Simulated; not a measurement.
Input:

Input:
```yaml
crystal:
  periodic: [false, false, false]
  atoms:
    - {symbol: B, position_ang: [-0.00000000, -0.00000000, 0.00000000]}
    - {symbol: H, position_ang: [-1.14940675, -0.10568714, -0.28676459]}
    - {symbol: H, position_ang: [0.42885717, -0.56396088, 0.95528489]}
    - {symbol: H, position_ang: [0.72054958, 0.66964802, -0.66852031]}
basis:
  gaussian:
    orbitals: def2-TZVP
hamiltonian:
  xc: b3lyp
  dispersion: d3bj
phonons: {temperatures: {t_min: 298.15, t_max: 298.15, t_step: 100}}
```

### Question
What final total energy does it print?

### Answer
-26.62521 Eh (B3LYP-D3(BJ)/def2-TZVP). The basis has 49 functions.
